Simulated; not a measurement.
Spin states of cyclotrisilazane, started from a rough parent molecule geometry. Each multiplicity (1, 3) was relaxed separately from this start (or a copy with other small noise):

```xyz
15

Si     1.6491    -0.4166    -0.5106
N      0.5118    -1.5124     0.1814
Si    -1.1706    -1.2980     0.4105
N     -1.4211     0.4022     0.5997
Si    -0.5506     1.7074    -0.0275
N      1.1325     1.1659    -0.2623
H      1.8297    -0.6887    -1.9999
H      2.9513    -0.6298     0.1935
H      0.8128    -2.5070     0.2029
H     -2.0088    -1.8324    -0.7195
H     -1.5466    -1.9403     1.7195
H     -2.3366     0.6541     0.9597
H     -0.4932     2.7767     0.9711
H     -1.0910     2.2146    -1.2612
H      1.7312     1.9043    -0.4572
```

Charge 0. Energies are electronic, without zero-point terms. Runs at multiplicity 5 are not shown (unconverged, doubtful or too high), so this orders the listed states alone. The multiplicity alone is fixed; the spatial state is the one that the search reached.

Results with PBE0/def2-TZVP (unrestricted):

| state | ΔE (kcal/mol) | <S²> | point group | bonding | Hessian |
|---|---|---|---|---|---|
| singlet | 0.0 | 0.00 | Cs | same bonds | minimum |
| triplet | 91.9 | 2.00 | C1 | complex of H8N3Si3 + H (closest contact H···H 3.2 Å), N1[SiH]N[SiH2]N[SiH2]1.[H] | very flat minimum (lowest mode 3i cm⁻¹; its symmetry is not resolved) |

- singlet: Distances (Å): Si1–N2 1.729, Si1–N6 1.721, Si1–H7 1.490, Si1–H8 1.491, N2–Si3 1.729, N2–H9 1.010, Si3–N4 1.721, Si3–H10 1.490 (the first ones only); angles (°): N2–Si1–N6 105.2, N2–Si1–H7 106.1, N2–Si1–H8 114.8, N6–Si1–H7 115.1, N6–Si1–H8 108.5, H7–Si1–H8 107.3, Si1–N2–Si3 129.8, Si1–N2–H9 115.1 (the first ones only).
- triplet: Bonds (Å): Si1–N2 1.735, Si1–N6 1.723, Si1–H8 1.504, N2–Si3 1.732, N2–H9 1.010, Si3–N4 1.721, Si3–H10 1.490, Si3–H11 1.491 (the first ones only); angles (°): N2–Si1–N6 104.4, N2–Si1–H8 114.4, N6–Si1–H8 108.3, Si1–N2–Si3 130.6, Si1–N2–H9 114.7, Si3–N2–H9 114.6, N2–Si3–N4 105.7, N2–Si3–H10 106.1 (the first ones only); closest contact between the pieces: H7···H15 3.23.

triplet: Which piece holds the spin is not read from the run.
triplet: Distances between the pieces and their soft modes are only loosely converged.
